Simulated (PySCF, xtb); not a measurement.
In(F)(Me)(OMe) (C2H6FInO), SMILES C[O][In]([F])[CH3].

GFN2-xTB (xtb) at its own geometry gives an orbital gap of 2.73 eV and a dipole moment of 6.27 D.

Coordinates come from a PBE-D3(BJ)/def2-SVP optimisation. The structure was generated by enumeration; whether it is a known compound was not checked. The def2 effective core potentials stand for the cores of In; spin–orbit coupling is left out. Other conformers were not sampled.

Task: What does ωB97X/def2-TZVP (PySCF) give? (The exact figures need the calculation; the answer reports its results.)

Result: gap 10.44 eV (levels -10.01 and 0.42 eV), dipole 4.69 D.
